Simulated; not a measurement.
Reactions of BrLi, SMILES `[Li][Br]`.

Isolated molecules relaxed with PBE0-D4/def2-TZVP; ΔE leaves out vibrations. CCSD(T)/CBS is the MP2 limit (def2-TZVPP, def2-QZVPP) plus CCSD(T) − MP2 in def2-TZVPP, frozen cores. This one scheme is used for every species, atoms too. DFT in def2-TZVPP. B3LYP here is the variant with VWN-RPA as its local correlation; programs differ in this. No spin–orbit coupling; open shells (•) take unrestricted orbitals. Spin–orbit coupling would lower the free atoms: clearly for Br. Elements past krypton have def2 core potentials. For Ag, Br, I, In, Li outer-core shells are correlated without core-valence functions, so the limit isn't a true one: a few kJ/mol of doubt a bond, and 10 to 20 or more in all where bonds break to atoms. Scalar relativity is left out up to krypton. Each species was taken in one conformer, which may not be the lowest.

| reaction | B3LYP-D4 (kcal/mol) | RPA@PBE/def2-TZVPP (kcal/mol) | ωB97M-V (kcal/mol) |
| --- | --- | --- | --- |
| `[Li][Br]` + dimethylamine → `[Li][N](C)C` + HBr | 50.0 | 47.4 | 51.6 |
| `[Li][Br]` → Br• + Li• | 99.0 | 84.4 | 101.8 |
| `[Li][Br]` + H–F → `[Li][F]` + HBr | 10.2 | 11.2 | 12.1 |
| `[Li][Br]` + `[CH3][In]([NH2])[OH]` → `[Li][OH]` + `[CH3][In]([NH2])[Br]` | -0.4 | 2.2 | 1.0 |
| `[Li][Br]` + `[F][Ag]` → `[Li][Ag]` + `FBr` | 71.0 | 70.5 | 78.5 |
| `[Li][Br]` + `[Li][O]C` → `[Li][O][Li]` + `CBr` | 37.3 | 35.2 | 38.7 |
| `[Li][Br]` + trimethylsilanol → `[Li][O][Si](C)(C)C` + HBr | 19.6 | 17.4 | 21.4 |
| `[Li][Br]` + H₂ → `[LiH]` + HBr | 58.7 | 54.8 | 57.9 |
| `[Li][Br]` + HI → `[Li][I]` + HBr | 0.6 | 0.7 | 0.0 |
| `[Li][Br]` + `N=O` → `[LiH]` + `O=NBr` | 59.2 | 60.3 | 66.6 |

Q: Give the CCSD(T)/CBS values in the same order. (An estimate is asked.)

A: The calculation gave: 51.8, 104.9, 13.1, 1.7, 76.2, 38.0, 20.4, 60.5, -0.4, 67.9 kcal/mol.

Largest T1 diagnostic: 0.028, for `[Li][Ag]`, so its coupled-cluster energy is less sure.

Wall-clock times of runs on species here (2 to 15 atoms): PBE0-D4/def2-TZVPP single point (23 runs), 0.05 to 9 s each on 2 to 4 threads, plus one NVIDIA H100 GPU for one of the runs; MP2/def2-QZVPP single point (7 runs), 6.5 to 13 s each on 2 to 4 threads, plus one NVIDIA H100 GPU for 2 of the runs. They ran on various AMD EPYC, Arm Neoverse and Intel Xeon processors (where recorded). Some hosts and some GPUs were shared, so the times are rough. The program was a development build.
